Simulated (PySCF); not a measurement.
## Quadrupole couplings in SMILES C(=C)=CCI, C₄H₅I

Molfile (atoms numbered from 1):
```
C4H5I
     RDKit          3D

 10  9  0  0  0  0  0  0  0  0999 V2000
    1.7389   -1.0004    0.7973 C   0  0  0  0  0  0  0  0  0  0  0  0
    0.6085   -0.3678    0.6320 C   0  0  0  0  0  0  0  0  0  0  0  0
   -0.5274    0.2670    0.4528 C   0  0  0  0  0  0  0  0  0  0  0  0
   -1.1792    0.4166   -0.8703 C   0  0  0  0  0  0  0  0  0  0  0  0
   -1.0637    2.4709   -1.6135 I   0  0  0  0  0  0  0  0  0  0  0  0
    1.7656   -2.0768    1.0001 H   0  0  0  0  0  0  0  0  0  0  0  0
    2.6961   -0.4705    0.7383 H   0  0  0  0  0  0  0  0  0  0  0  0
   -1.0257    0.7189    1.3197 H   0  0  0  0  0  0  0  0  0  0  0  0
   -0.7064   -0.1948   -1.6471 H   0  0  0  0  0  0  0  0  0  0  0  0
   -2.2574    0.2187   -0.8338 H   0  0  0  0  0  0  0  0  0  0  0  0
  1  2  2  0
  2  3  2  0
  3  4  1  0
  4  5  1  0
  1  6  1  0
  1  7  1  0
  3  8  1  0
  4  9  1  0
  4 10  1  0
M  END
```

Level of theory for the field gradients with picture change: PBE0/pcJ-1 (dyall-v2z on I), spin–orbit X2C-1e with SNSO screening, no solvent, finite nuclei, structure from PBE0-D3(BJ)/def2-SVP (PySCF 2.14.0).

Quadrupole moments (barn): 127I -0.696.

(1) Give Vzz, the asymmetry η and eQq/h.

(2) Where would the pure NQR of 127I at I5 lie?

(3) What do the heavy atoms' gradients become without picture change, and without relativity?

## Answers

(1) 
```json
{"nucleus": "127I", "atoms": "I5", "Vzz (au)": "11.970", "η": "0.02", "eQq/h (MHz)": "-1957.6"}
```

(2) I = 5/2 and η near 0: ν(±1/2 ↔ ±3/2) = 3/20 |eQq/h| = 294 MHz and ν(±3/2 ↔ ±5/2) = 587 MHz, for the free molecule; solids mostly lie some per cent lower.

(3) 
```
atoms  with picture change  without  non-relativistic
   I5               11.970   12.988            10.236
```

Vzz in au. Without picture change the untransformed operator acts on decoupled orbitals, whose amplitude near the nucleus is too large.

Run times: of two timed runs behind this (PBE0/pcJ-1 I:dyall-v2z NMR shielding; inputs of 10 atoms), the shorter took 57 s of wall time and the longer 3.4 min, on one thread of Arm Neoverse V2. The hosts were shared with other jobs, which can slow a run.
